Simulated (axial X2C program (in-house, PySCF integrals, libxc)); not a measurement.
# Low determinants of Ac

Computed with an in-house all-electron X2C program for linear molecules (integrals from PySCF), basis dyall-cv3z (cores contracted in-house), spin-free (one-electron X2C) and two-component (2c, atomic mean-field Coulomb and Gaunt terms). Energies in eV from the lowest row of each column (rows without correlated energies are left out; n/a marks j-coupled starts, which PBE0 does not hold); electrons by l are Mulliken totals of the Hartree–Fock solution, and PBE0 can relax to another configuration under the same block occupation. Coupled cluster uses truncated natural virtuals with an MP2 remainder. Frozen shells in the correlated columns: 5 s, 4 p, 3 d, 1 f.

The low spin-free determinants:

```tsv
electrons by l	M_S, M_L	HF	MP2	CCSD(T)	PBE0
s14 p30 d31 f14	1/2, 0	0.05	0.00	0.00	0.00
s14 p30 d31 f14	1/2, 1	0.11	0.03	0.01	0.06
s13.8 p30 d31.2 f14	1/2, 2	0.00	0.06	0.01	0.06
```

And the two-component ones:

| electrons by l | 2M_J | HF | MP2 | CCSD(T) | PBE0 |
| --- | --- | --- | --- | --- | --- |
| s14 p30 d31 f14 | 1 | 0.16 | 0.00 | 0.00 | 0.05 |
| s13.8 p30 d31.2 f14 | 3 | 0.00 | 0.04 | 0.00 | 0.00 |
| s14 p30 d31 f14 | 3 | 0.32 | 0.26 | 0.27 | n/a |
| s13.8 p30 d31.2 f14 | 5 | 0.24 | 0.33 | 0.27 | 0.29 |
| s13.6 p31 d30.4 f14 | 1 | 0.30 | 1.00 | 0.88 | 1.05 |

Tabulated ground level (NIST Atomic Spectra Database): J = 3/2; in such heavy atoms levels mix terms and configurations.

Spin-free rows of one term, and 2c rows of one J level, should be degenerate; broken spherical symmetry, the missing current term of PBE0 and determinants that mix terms or J levels spread them. The search is wide but not exhaustive and can miss a configuration; gaps between s and d configurations can be off by some tenths of an eV with this basis and core.

The run took 6.4 min on 1 thread of Arm Neoverse V1 (shared host).
